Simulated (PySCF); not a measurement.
Input for PySCF:
```python
from pyscf import gto, scf, dft, solvent

mol = gto.Mole()
mol.atom = '''
    C    -0.00000000   -0.00000000   -0.50845958
    O     0.00000000    0.00000000    0.58212613
    H    -0.00000000   -0.00000000   -1.60625158
'''
mol.basis = 'def2-svpd'
mol.charge = 1
mol.verbose = 4
mol.build()

mf = dft.RKS(mol)
mf.xc = 'b3lyp'
mf = mf.PCM()
mf.with_solvent.method = 'IEF-PCM'
mf.with_solvent.eps = 46.826
mf.kernel()
```

What does this run give for the Mulliken (on the basis functions themselves) charges in atom order, number of basis functions, HOMO-LUMO gap, nuclear repulsion energy, total energy, HOMO energy?


The Mulliken (on the basis functions themselves) charges in atom order is C1 0.78, O2 0.12, H3 0.10 and the number of basis functions comes out as 51. The HOMO-LUMO gap comes out as 12.52 eV. The nuclear repulsion energy is 28.1174 Eh, the total energy is -113.5888 Eh and the HOMO energy is -16.53 eV.
